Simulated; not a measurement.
A set of 12 reactions (ligand exchange), with CCSD(T)/CBS values in kJ/mol:

```
                                                                                 reaction      ΔE
                                                       `CB(S)CF` + HBr → `CB(Br)CF` + H₂S    -5.2
                `[BH2][AlH][CH2][SiH3]` + `C[SiH2]O` → `[BH2][AlH][O][SiH2]C` + `C[SiH3]`  -153.4
                      `N[SiH2][SbH2]` + `N[Si](O)(F)F` → `N[SiH2]O[Si](N)(F)F` + `[SbH3]`   -97.5
                            `O[SiH2][SiH2]Cl` + `N[SiH3]` → `[SiH3]N[SiH2][SiH2]Cl` + H₂O    24.0
`[SiH3][SiH]1[O][AlH]1` + `[NH2][SnH2][OH]` → `[OH][SnH2][NH][SiH3]` + `[O]1[AlH][SiH2]1`   -60.5
                       `CB[SiH]1C[SiH2]1` + `O[SiH2]F` → `CBO[SiH2]F` + `C1[SiH2][SiH2]1`  -102.4
                          `C[SiH2][Al]([CH3])[OH]` + HCl → `C[SiH2][Al]([CH3])[Cl]` + H₂O   -34.5
           `N[SiH](F)C[SiH3]` + `[NH2][GeH2][OH]` → `[NH2][GeH2][O][SiH](N)F` + `C[SiH3]`  -132.4
                      `[OH][Sn]([OH])([F])[Cl]` + CH₃OH → `C[O][Sn]([OH])([F])[Cl]` + H₂O    -3.0
                      `CO[Si](F)(Cl)Cl` + `[OH][GeH3]` → `F[Si](Cl)(Cl)[O][GeH3]` + CH₃OH   -22.5
                     `[SiH3][O][Ga]([Cl])[Cl]` + CH₃SH → `C[S][Ga]([Cl])[Cl]` + `O[SiH3]`   -24.5
                                 `O[SiH2][AlH][Cl]` + CH₃OH → `C[O][AlH][Cl]` + `O[SiH3]`  -147.3
```

Gas-phase electronic energies from the program, PBE0-D4/def2-TZVP geometries. CBS: MP2 limit from def2 TZ/QZ plus the TZ coupled-cluster correction, frozen cores. This one scheme is used for every species. Functionals use def2-TZVPP. B3LYP here is the variant with VWN-RPA as its local correlation; programs differ in this. Elements past krypton have def2 core potentials. For Br, Ga, Ge, Sb, Sn outer-core shells are correlated without core-valence functions, which leaves a few kJ/mol of doubt a bond. Scalar relativity is left out up to krypton. Each species was taken in one conformer, which may not be the lowest.

**Question.** Give the mean, mean absolute and largest difference (level minus CCSD(T)/CBS, kJ/mol) for: PBE-D4, B3LYP-D4, ωB97X-V, ωB97M-V, B2PLYP, PBE, r2SCAN, MP2/def2-TZVPP, SCS-MP2/def2-TZVPP, CCSD/def2-TZVPP, MP2/def2-QZVPP, HF/CBS(def2), MP2/CBS(def2), CCSD/CBS(def2). (An estimate is asked.)

**Answer.** The calculation gave: 
| level | mean | mean absolute | largest |
| --- | --- | --- | --- |
| PBE-D4 | 10.2 | 12.0 | 27.0 |
| B3LYP-D4 | -0.7 | 4.1 | -9.8 |
| ωB97X-V | 0.4 | 4.0 | -15.0 |
| ωB97M-V | -0.1 | 3.0 | -6.5 |
| B2PLYP | -0.4 | 6.1 | -12.5 |
| PBE | 11.5 | 12.9 | 24.8 |
| r2SCAN | 3.5 | 4.1 | 10.3 |
| MP2/def2-TZVPP | -1.1 | 3.8 | -12.9 |
| SCS-MP2/def2-TZVPP | -2.6 | 6.6 | -14.2 |
| CCSD/def2-TZVPP | -1.6 | 5.4 | -15.1 |
| MP2/def2-QZVPP | -1.4 | 2.8 | -12.0 |
| HF/CBS(def2) | -12.4 | 20.8 | -82.8 |
| MP2/CBS(def2) | -1.3 | 3.6 | -10.4 |
| CCSD/CBS(def2) | -1.8 | 2.9 | -13.3 |

The largest T1 diagnostic in the set is 0.016, for `[SiH3][SiH]1[O][AlH]1` (customary mark 0.02).

CCSD(T)/CBS is a level of theory with its own doubt, and the functionals carry their triple-zeta basis error, so these figures describe this set and don't rank the functionals.

Wall times of runs on species here (2 to 14 atoms): PBE-D4/def2-TZVPP single point (42 runs), 0.2 to 7 s each on 2 to 4 threads, plus one NVIDIA H100 GPU for 4 of the runs; B3LYP-D4/def2-TZVPP single point (42 runs), 0.25 to 14 s each on 2 to 4 threads, plus one NVIDIA H100 GPU for 4 of the runs; wB97X-V/def2-TZVPP single point (42 runs), 0.45 to 16 s each on 2 to 4 threads, plus one NVIDIA H100 GPU for 4 of the runs; CCSD(T)/def2-QZVPP single point (11 runs), 0.95 to 87 s each on 2 to 4 threads, plus one NVIDIA H100 GPU for 2 of the runs; PBE0-D4/def2-TZVP relaxation (42 runs), 0.6 s to 4 min each on 2 to 4 threads, plus one NVIDIA H100 GPU for 4 of the runs; PBE0-D4/def2-TZVP vibrational analysis (31 runs), 0.8 s to 4.7 min each on 2 to 4 threads, plus one NVIDIA H100 GPU for one of the runs. They ran on various AMD EPYC, Arm Neoverse and Intel Xeon processors (where recorded). Some hosts and some GPUs were shared with other jobs. The program was a development build.
